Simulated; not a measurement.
Reaction (formal exchange of groups at the Al–C bond): `FC(F)=[CH][AlH2]` + `[SiH3][SiH2]Cl` → `[AlH2][SiH2][SiH2]Cl` + `C=C(F)F`

Gas-phase electronic energies from the program, PBE0-D4/def2-TZVP geometries. CCSD(T)/CBS is the MP2 limit (def2-TZVPP, def2-QZVPP) plus CCSD(T) − MP2 in def2-TZVPP, frozen cores. Functionals use def2-TZVPP. B3LYP here is the variant with VWN-RPA as its local correlation; programs differ in this. HSE06 is defined as in plane-wave codes. Each species was taken in one conformer, which may not be the lowest. Close contacts that the SMILES don't draw, and that count in the energies: Cl···Al 2.53 Å in `[AlH2][SiH2][SiH2]Cl`.

```csv
level,ΔE (kJ/mol),difference from CCSD(T)/CBS
LDA (SPW92),-29.8,-22.8
PBE-D4,-22.0,-15.0
revPBE-D4,-18.7,-11.7
BLYP-D4,-2.9,4.1
r2SCAN-D4,-8.9,-1.9
B97M-V,-2.7,4.3
PBE0-D4,-19.2,-12.2
B3LYP-D4,-2.7,4.3
r2SCANh-D4,-9.2,-2.2
r2SCAN0-D4,-9.5,-2.5
HSE06-D4,-19.2,-12.2
BHLYP-D4,-0.4,6.6
CAM-B3LYP-D4,2.1,9.1
ωB97X-V,-4.4,2.6
ωB97M-V,-5.1,1.9
B2PLYP,3.7,10.7
PBE-QIDH,-9.7,-2.7
PBE,-17.5,-10.5
revPBE,-11.3,-4.3
BLYP,5.9,12.9
r2SCAN,-8.0,-1.0
PBE0,-15.3,-8.3
B3LYP,4.8,11.8
r2SCANh,-8.1,-1.1
HSE06,-15.3,-8.3
CAM-B3LYP,6.4,13.4
LC-ωPBE,-8.6,-1.6
HF/def2-SVP,14.8,21.8
CCSD/def2-SVP,-7.5,-0.5
CCSD(T)/def2-SVP,-9.4,-2.4
HF/def2-TZVPP,23.5,30.5
MP2/def2-TZVPP,0.6,7.6
SCS-MP2/def2-TZVPP,5.3,12.3
CCSD/def2-TZVPP,-2.1,4.9
CCSD(T)/def2-TZVPP,-6.2,0.8
HF/def2-QZVPP,24.6,31.6
MP2/def2-QZVPP,0.5,7.5
HF/CBS(def2),24.8,31.8
MP2/CBS(def2),-0.2,6.8
CCSD/CBS(def2),-3.0,4.0
CCSD(T)/CBS,-7.0,0
```

Largest T1 diagnostic among the species: 0.012.

In def2-TZVPP, CCSD(T) changes the Hartree–Fock value by −29.7 kJ/mol (the triples alone add −4.1 kJ/mol) and MP2 changes it by −22.9 kJ/mol. The D4 term adds −7.5 kJ/mol with B3LYP and −4.0 kJ/mol with PBE0; it sums over pairs of atoms, weighted by their polarisabilities, and B3LYP, whose exchange is more repulsive, gets the larger term.

CCSD(T)/CBS has its own doubt, a few kJ/mol and more with outer-core shells, so smaller differences from it don't rank the levels.

Wall-clock times of runs on species here (6 to 10 atoms): revPBE-D4/def2-TZVPP single point (4 runs), 1.8 to 3.2 s each; PBE-D4/def2-TZVPP single point (4 runs), 2.4 to 4.1 s each; LC-wPBE/def2-TZVPP single point (2 runs), 3.1 to 4.3 s each; r2SCAN-D4/def2-TZVPP single point (4 runs), 3.8 to 8 s each; wB97M-V/def2-TZVPP single point (4 runs), 8 to 20 s each; PBE0-D4/def2-TZVP vibrational analysis (4 runs), 69 s to 3.6 min each. They ran on 2 threads of Arm Neoverse V1 or Arm Neoverse V2 (where recorded). Some hosts were shared, and the program was a development build.
